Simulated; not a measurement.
Harmonic frequencies (cm⁻¹) at PBE0-D4/def2-TZVP from the program: 58, 121, 249, 289, 390, 444, 489, 531, 569, 730, 773, 818, 1570, 1889, 1916, 1917, 3601, 3693.

Each molecule was computed in one conformer, which needn't be the lowest.

(1) Which molecule is it?
A. `[NH2][AlH][GaH2]`
B. `[NH2][GaH][AlH2]`
C. `CB1[SiH2]S1`
D. `[F][GeH]1[CH2][NH]1`

Results:

(1) A.

Wall times of runs on species here: PBE0-D4/def2-TZVP vibrational analysis (4 runs), 80 s to 8.1 min each. They ran on 2 threads of various AMD EPYC, Arm Neoverse and Intel Xeon processors. Shared hosts; development build.
